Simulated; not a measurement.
These are the eigenvalues of the occupied orbitals of an atom or ion with whole-number occupations (hartree). All-electron calculation, Dirac Kohn-Sham, BLYP, spin-unpolarised, spherical densities, finite nucleus; Fermi nuclear charge, rms radius of each element as measured or else 0.836 A^(1/3) + 0.57 fm. Program: a radial shooting solver on a logarithmic mesh with Libxc functionals.

1s1/2: -3932.515
2s1/2: -732.5024
2p1/2: -706.4999
2p3/2: -587.0405
3s1/2: -189.1713
3p1/2: -177.2315
3p3/2: -149.9449
3d3/2: -130.5852
3d5/2: -124.9524
4s1/2: -53.44991
4p1/2: -48.10010
4p3/2: -41.09055
4d3/2: -32.44066
4d5/2: -31.13780
4f5/2: -19.79867
4f7/2: -19.46855
5s1/2: -17.90421
5p1/2: -15.84218
5p3/2: -14.16113
5d3/2: -11.04474
5d5/2: -10.77398

Which element is it, and in what charge state? The configuration may be excited. Open shells, if any, fill j = l - 1/2 first.

Answer. Z = 89, actinium, charge +14: Ac14+ in [Xe] 4f14 5d7. The list shows which subshells hold electrons but not how many an open one holds; the 1s level, -3932.5 hartree, gives Z - s = 88.7 by -(Z - s)^2/2, which with screening and relativity narrows Z to a few neighbours, and the depths of the outer levels then fix element, charge and occupations together.

Cost: the run behind this took 0.19 s of wall time on one thread (processor not recorded).
